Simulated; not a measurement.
Family: Si29H36 with surface Si-H replaced by Si-OH. All species are isolated molecules in the gas phase. Each species was relaxed from one start; no search for lower structures was made at this level.

All values below come from PBE0-D3(BJ)/def2-SVP // PBE-D3(BJ)/def2-SVP.

| species | HOMO (eV) | HOMO–LUMO gap (eV) |
|---|---|---|
| 0 of 12 monohydride sites (Si29H36 nanodot) | -7.17 | 5.35 |
| 1 of 12 monohydride sites (Si29H35(OH)1 nanodot, groups spread as far apart as possible) | -7.04 | 5.18 |
| 2 of 12 monohydride sites (Si29H34(OH)2 nanodot, groups spread as far apart as possible) | -7.01 | 5.11 |
| 4 of 12 monohydride sites (Si29H32(OH)4 nanodot, groups spread as far apart as possible) | -6.99 | 5.09 |
| 6 of 12 monohydride sites (Si29H30(OH)6 nanodot, groups spread as far apart as possible) | -6.80 | 4.73 |
| 9 of 12 monohydride sites (Si29H27(OH)9 nanodot, groups spread as far apart as possible) | -6.63 | 4.35 |
| 12 of 12 monohydride sites (Si29H24(OH)12 nanodot, groups spread as far apart as possible) | -6.62 | 4.00 |
